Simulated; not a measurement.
Values are calculated unless marked as measured or tabulated.
Task: Coherent X-ray form factor from a spherical all-electron density. Level of theory: scalar-relativistic Kohn-Sham, SCAN, spin-unpolarised, spherical densities, finite nucleus; meta-GGA in the generalised Kohn-Sham scheme; Fermi nuclear charge, rms radius of each element as measured or else 0.836 A^(1/3) + 0.57 fm (a radial shooting solver on a logarithmic mesh with Libxc functionals).

sin(theta)/lambda (1/angstrom),f0 (electrons)
0.05,86.480
0.1,82.852
0.15,78.589
0.2,74.344
0.25,70.252
0.3,66.384
0.4,59.504
0.5,53.643
0.6,48.539
0.8,40.183
1,33.852
1.25,27.735
1.5,22.939
2,16.779

The species is in the configuration that NIST lists as its ground one. Which atom or ion scatters so?

Result: The actinium ion Ac+, [Rn] 7s2. Extrapolating in s^2 from the first two rows gives f0(0) = 87.7, near the electron count 88; among species with that count, the fall with angle is slower the higher Z, and the table is that of Z = 89; from so few rows the species is fixed only to a neighbour or two.

The run behind this took 0.3 s on one thread (processor not recorded).
